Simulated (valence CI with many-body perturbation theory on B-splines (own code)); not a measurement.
# Forbidden lines of Lv³³⁺

Method: relativistic CI+MBPT: five valence electrons over a frozen Dirac-Fock core [Xe] 4f14 5d10, a basis of 7 s, 7 p, 7 d, 7 f, 4 g, 2 h functions for each j, with the one-electron correlation potential Σ1, the two-electron term Σ2, the three-electron term Σ3, Breit, model QED; selected CI, second order for the rest (own B-spline code, finite nucleus).

The last digits are not significant, and no measured levels were compared; by estimate large intervals hold to a few tenths of a per cent, small ones and those within an open d or f shell to about a per cent. Among the levels kept, up to 1000 cm⁻¹ of a level comes from second order outside the variational space, and about a tenth of that is noise between levels of different J, which matters for small intervals. The start configuration was taken from a lighter ion of the sequence.

Lines 51 to 100 of 120 in falling wavelength, among levels below 39.571 eV, chosen from the decays that carry over 1 % of a level's rate. Wavelengths and rates use the calculated energies. Electric multipoles are in the length gauge, E1 and E2 with the static RPA response of the core. Weak lines are less certain than strong ones. Lines between different terms over intervals too small for the method are left out, as are lines whose strength nearly cancels.

Levels are named by their leading jj configuration (3d3/2^4 stands for four electrons in 3d with j = 3/2), which in mixed levels can hold well under half, so a name can repeat and another be missing. Letters in brackets count levels of one name in rising energy.

```csv
λ vac (nm),Upper,Lower,Type,A (s⁻¹),Branch %
156.8,(5f5/2^3 5f7/2 6s) J=11/2 [a],(5f5/2^4 6s) J=9/2,M1,1.10e+04,67.3
155.9,(5f5/2^3 5f7/2 6s) J=9/2 [a],(5f5/2^4 6s) J=9/2,M1,7.77e+02,2.4
155.1,(5f5/2^3 5f7/2 6s) J=5/2 [a],(5f5/2^4 6s) J=5/2,M1,9.38e+02,1.4
152.8,(5f5/2^3 5f7/2^2) J=11/2 [a],(5f5/2^4 5f7/2) J=11/2 [a],M1,4.66e+03,34.9
152.0,(5f5/2^3 5f7/2^2) J=13/2 [a],(5f5/2^4 5f7/2) J=13/2,M1,6.78e+03,62.0
149.6,(5f5/2^3 5f7/2 6s) J=3/2 [a],(5f5/2^4 6s) J=3/2,M1,3.72e+03,1.9
144.5,(5f5/2^3 5f7/2^2) J=13/2 [a],(5f5/2^4 5f7/2) J=11/2 [a],M1,3.96e+03,36.1
144.2,(5f5/2^3 5f7/2^2) J=5/2 [b],(5f5/2^4 5f7/2) J=7/2 [b],M1,2.18e+03,9.9
143.0,(5f5/2^4 5f7/2) J=7/2 [a],(5f5/2^5) J=5/2,M1,1.36e+04,100.0
142.9,(5f5/2^3 5f7/2 6s) J=5/2 [a],(5f5/2^4 6s) J=3/2,M1,1.04e+03,1.5
140.9,(5f5/2^3 5f7/2^2) J=11/2 [b],(5f5/2^4 5f7/2) J=9/2 [b],M1,8.56e+02,14.8
140.1,(5f5/2^3 5f7/2^2) J=7/2 [b],(5f5/2^4 5f7/2) J=7/2 [b],M1,1.66e+03,13.8
139.8,(5f5/2^3 5f7/2^2) J=11/2 [a],(5f5/2^4 5f7/2) J=9/2 [a],M1,8.30e+03,62.2
138.9,(5f5/2^3 5f7/2^2) J=15/2 [a],(5f5/2^4 5f7/2) J=15/2,M1,1.06e+04,88.3
137.1,(5f5/2^3 5f7/2^2) J=9/2 [b],(5f5/2^4 5f7/2) J=7/2 [b],M1,3.63e+03,23.1
132.7,(5f5/2^4 5f7/2) J=5/2 [a],(5f5/2^5) J=5/2,M1,1.16e+04,100.0
128.9,(5f5/2^3 5f7/2^2) J=3/2 [a],(5f5/2^4 5f7/2) J=1/2,M1,1.09e+04,55.0
128.2,(5f5/2^3 5f7/2^2) J=9/2 [c],(5f5/2^4 5f7/2) J=7/2 [b],M1,4.04e+03,37.7
127.5,(5f5/2^4 5f7/2) J=7/2 [c],(5f5/2^4 5f7/2) J=9/2 [a],M1,7.21e+02,22.8
126.9,(5f5/2^3 5f7/2 6s) J=9/2 [a],(5f5/2^4 6s) J=7/2,M1,1.20e+04,37.1
126.8,(5f5/2^4 5f7/2) J=3/2 [a],(5f5/2^5) J=5/2,M1,7.01e+03,100.0
125.6,(5f5/2^3 5f7/2^2) J=5/2 [a],(5f5/2^4 5f7/2) J=3/2 [a],M1,7.74e+03,25.6
124.9,(5f5/2^3 5f7/2^2) J=17/2 [a],(5f5/2^4 5f7/2) J=15/2,M1,9.28e+03,99.9
124.9,(5f5/2^3 5f7/2^2) J=1/2 [a],(5f5/2^4 5f7/2) J=1/2,M1,2.94e+03,14.7
122.3,(5f5/2^3 5f7/2^2) J=15/2 [b],(5f5/2^4 5f7/2) J=13/2,M1,6.32e+03,99.1
120.2,(5f5/2^3 5f7/2^2) J=5/2 [a],(5f5/2^4 5f7/2) J=5/2 [a],M1,1.21e+04,40.1
118.1,(5f5/2^3 5f7/2^2) J=7/2 [b],(5f5/2^4 5f7/2) J=9/2 [a],M1,7.14e+03,59.3
117.3,(5f5/2^3 5f7/2^2) J=9/2 [c],(5f5/2^4 5f7/2) J=11/2 [a],M1,1.54e+03,14.4
117.2,(5f5/2^3 5f7/2^2) J=3/2 [a],(5f5/2^4 5f7/2) J=3/2 [a],M1,6.40e+03,32.3
117.1,(5f5/2^3 5f7/2^2) J=11/2 [b],(5f5/2^4 5f7/2) J=13/2,M1,7.03e+02,12.1
116.9,(5f5/2^3 5f7/2^2) J=9/2 [a],(5f5/2^4 5f7/2) J=7/2 [a],M1,2.42e+04,89.6
116.0,(5f5/2^3 5f7/2 6s) J=9/2 [b],(5f5/2^4 6s) J=9/2,M1,9.50e+03,19.9
115.9,(5f5/2^3 5f7/2^2) J=9/2 [b],(5f5/2^4 5f7/2) J=9/2 [a],M1,2.46e+03,15.7
115.5,(5f5/2^3 5f7/2^2) J=13/2 [b],(5f5/2^4 5f7/2) J=13/2,M1,1.17e+03,17.9
115.5,(5f5/2^4 5f7/2) J=1/2,(5f5/2^5) J=5/2,E2,4.27e+00,15.4
114.1,(5f5/2^3 5f7/2^2) J=17/2 [b],(5f5/2^4 5f7/2) J=13/2,E2,1.96e-01,3.2
113.8,(5f5/2^3 5f7/2^2) J=1/2 [a],(5f5/2^4 5f7/2) J=3/2 [a],M1,1.64e+04,81.7
112.9,(5f5/2^3 5f7/2^2) J=5/2 [a],(5f5/2^4 5f7/2) J=7/2 [a],M1,9.29e+03,30.7
112.6,(5f5/2^3 5f7/2^2) J=13/2 [c],(5f5/2^4 5f7/2) J=13/2,M1,2.44e+02,4.9
112.6,(5f5/2^3 5f7/2^2) J=11/2 [b],(5f5/2^4 5f7/2) J=11/2 [a],M1,2.43e+03,41.9
112.6,(5f5/2^3 5f7/2^2) J=3/2 [a],(5f5/2^4 5f7/2) J=5/2 [a],M1,1.50e+03,7.6
112.3,(5f5/2^3 5f7/2 6s) J=7/2 [a],(5f5/2^4 6s) J=7/2,M1,9.71e+03,18.6
111.2,(5f5/2^3 5f7/2^2) J=7/2 [a],(5f5/2^4 5f7/2) J=5/2 [a],M1,1.40e+04,64.9
111.1,(5f5/2^3 5f7/2^2) J=13/2 [b],(5f5/2^4 5f7/2) J=11/2 [a],M1,8.51e+02,13.1
109.5,(5f5/2^3 5f7/2^2) J=9/2 [c],(5f5/2^4 5f7/2) J=9/2 [a],M1,7.78e+02,7.3
108.5,(5f5/2^3 5f7/2^2) J=13/2 [c],(5f5/2^4 5f7/2) J=11/2 [a],M1,3.38e+03,68.3
105.8,(5f5/2^3 5f7/2^2) J=19/2,(5f5/2^4 5f7/2) J=15/2,E2,9.19e-01,2.0
105.4,(5f5/2^3 5f7/2^2) J=11/2 [b],(5f5/2^4 5f7/2) J=9/2 [a],M1,6.32e+02,10.9
104.8,(5f5/2^3 5f7/2^2) J=7/2 [a],(5f5/2^4 5f7/2) J=7/2 [a],M1,4.63e+03,21.5
103.6,(5f5/2^3 5f7/2 6s) J=5/2 [a],(5f5/2^4 6s) J=7/2,M1,2.85e+03,4.1
```

Timing: the run behind this took 40 min of wall time on one thread of Arm Neoverse N1. The host was shared with other jobs, which can slow a run.
